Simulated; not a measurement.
`C=C[CH2][AlH][Cl]` + `[SiH3]N[SiH3]` → `[SiH3][N]([SiH3])[AlH][Cl]` + `C=CC` at 400 K and 1 bar (ligand exchange at the Al–C bond).

Computed with an electronic-structure code on PBE0-D4/def2-TZVP structures; ΔE is electronic, products minus reactants. CCSD(T)/CBS is the MP2 limit (def2-TZVPP, def2-QZVPP) plus CCSD(T) − MP2 in def2-TZVPP, frozen cores. This one scheme is used for every species. One conformer a species, not always the lowest.

| species | CCSD(T)/CBS energy (Eh) | H − E (kJ/mol) | S (J/(mol·K)) |
| --- | --- | --- | --- |
| `C=C[CH2][AlH][Cl]` | -819.61045 | 238.7 | 377.2 |
| `[SiH3]N[SiH3]` | -637.10515 | 203.4 | 366.8 |
| `[SiH3][N]([SiH3])[AlH][Cl]` | -1339.00991 | 214.7 | 447.2 |
| `C=CC` | -117.74610 | 229.7 | 285.2 |

H − E and S are ideal-gas, rigid-rotor, harmonic terms from PBE0-D4/def2-TZVP, for one conformer and one mirror image of each species. 1 Eh = 2625.50 kJ/mol, R = 8.31446 J/(mol·K).

Question: By hand: ΔE, ΔH, ΔS and ΔG.

Answer: ΔE = (-1339.00991) + (-117.74610) − (-819.61045) − (-637.10515) = -0.04041 Eh = -106.1 kJ/mol. Δ(H − E) = 214.7 + 229.7 − 238.7 − 203.4 = 2.3, so ΔH = -103.8 kJ/mol. ΔS = 447.2 + 285.2 − 377.2 − 366.8 = -11.6 J/(mol·K). ΔG = -103.8 − 400 × (-11.6)/1000 = -99.2 kJ/mol.

Question: By hand: the equilibrium constant, and the temperature at which ΔG would vanish if ΔH and ΔS stayed fixed.

Answer: log₁₀ K = −ΔG/(RT ln 10) = 13.0. ΔG = 0 at ΔH/ΔS = 8948 K, far beyond where these terms or the molecules hold.

The number of gas molecules stays the same, so ΔS is small and ΔH decides. A doubt of 5 kJ/mol in ΔE shifts log₁₀ K by 0.7 here. Other conformers and mirror images would add mixing entropy, several J/(mol·K) or more a flexible species. Modes under 60 cm⁻¹, often nearly free rotors, make the harmonic entropy too high. These are equilibria of isolated gas molecules and say nothing of rates. Largest T1 diagnostic: 0.011 (customary marks: 0.02 for closed shells, 0.045 for open ones).

Wall-clock times of runs on species here (9 to 12 atoms): PBE0-D4/def2-TZVPP single point (4 runs), 1.2 to 9.5 s each on 2 to 4 threads, plus one NVIDIA H100 GPU for one of the runs; PBE0-D4/def2-TZVP vibrational analysis (4 runs), 38 s to 2.8 min each on 2 to 4 threads, plus one NVIDIA H100 GPU for one of the runs. They ran on AMD EPYC 7B13 or AMD EPYC 7R13 (where recorded). Some hosts and some GPUs were shared with other jobs. The program was a development build.
